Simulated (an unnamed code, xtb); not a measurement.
One start relaxed at several levels (xtb for GFN2-xTB, else the unnamed code in def2-TZVP; the unnamed code runs restricted): C2H11NSi2 (intended: SMILES CC(N)([SiH3])[SiH3]), every atom displaced at random, sigma 0.30 A.

```xyz
16

C     -1.2911     0.4339    -0.3691
C     -0.4082    -0.4212     0.3203
N      0.4871     1.3366     0.2171
Si     0.4773     0.2908    -1.6441
Si     0.6606    -0.7397     1.1112
H     -2.4476    -0.2502     0.8507
H     -1.7489     1.0769    -0.1017
H     -1.8330    -0.2427    -0.3539
H      0.8999     1.7091     1.4649
H      0.7342     2.3061     0.6818
H      0.4882    -1.2774    -2.0368
H      2.0513    -0.1266    -1.9182
H      0.1724     0.9504    -2.3696
H      0.0516    -1.2579     2.8640
H      1.8037    -1.2249     0.6456
H     -0.0975    -2.5631     0.6377
```
Charge 0, spin multiplicity 1.

Bonds are judged by distance (1.2 times the sum of covalent radii, 1.32 for bridging hydrogen, 1.5 where pieces are held stiffly; atoms across a flat four-ring of two O, N, S or halogen bridges, and doubly bridged s-block atoms, are not joined).

```tsv
level	first stationary point	lowering from it (kcal/mol)	final structure	point group	C–C bonds (Å)	C–N bonds (Å)	C–Si bonds (Å)	lowest mode (cm⁻¹)	rough cost (core-s, shared machine)
GFN2-xTB	minimum	0.0	same bonds	Cs	1.534	1.469	1.914	127	-
PBE	minimum	0.0	same bonds	Cs	1.544	1.479	1.907	122	800
PBE0	minimum	0.0	same bonds	Cs	1.534	1.467	1.893	124	1000
```
